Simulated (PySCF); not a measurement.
Thionyl aniline, C₆H₅NOS.
Numbering: `[O:1]=[S:2]=[N:3][c:4]1[cH:5][cH:6][cH:7][cH:8][cH:9]1` (hydrogens: H10 on C5; H11 on C6; H12 on C7; H13 on C8; H14 on C9)

Level of theory: PBE0-D3(BJ)/def2-SVP geometry optimisation, gas phase (PySCF).

(1) What internal coordinates does the optimisation give?

## Answers

(1) 
```
          bond  length (Å)
         O1=S2       1.482
         S2=N3       1.534
         N3–C4       1.385
  C4–C5, C4–C9       1.409
  C5–C6, C8–C9       1.389
  C6–C7, C7–C8       1.396
C5–H10, C9–H14       1.091
C6–H11, C8–H13       1.092
        C7–H12       1.092
```

Bonds in one row agree within 0.01 Å and their mean is given. A selection of angles:
```
   angle  degrees
O1–S2–N3    119.6
S2–N3–C4    131.3
N3–C4–C5    116.2
N3–C4–C9    124.3
C5–C4–C9    119.5
C4–C5–C6    120.4
C5–C6–C7    120.0
C6–C7–C8    120.0
C7–C8–C9    120.7
```

Dihedral angles: O1–S2–N3–C4 0° (synperiplanar); S2–N3–C4–C5 179° (antiperiplanar).

The 6-membered ring C4–C5–C6–C7–C8–C9 has internal angles of 119.5° to 120.7° (sum 720°, against 720° for a flat polygon); it is planar, 0.00 Å rms from its mean plane, widest ring torsion 0°. The 9 heavy atoms lie in one plane (0.005 Å rms). The 6 C–C bonds span 1.388 Å (C5–C6, aromatic) to 1.411 Å (C4–C9, aromatic), a spread of 0.023 Å. Of the pairs four or more bonds apart, O1···H14 is among the closest relative to their van der Waals radii: 2.26 Å, 83 % of the sum of Bondi's values.

Point group: Cs (tolerance 0.08 Å). No frequency check. The numbers are those of one conformer.

The PBE0-D3(BJ)/def2-SVP geometry optimisation behind this (14 atoms in its input) needed 59 s on one thread (processor not recorded).
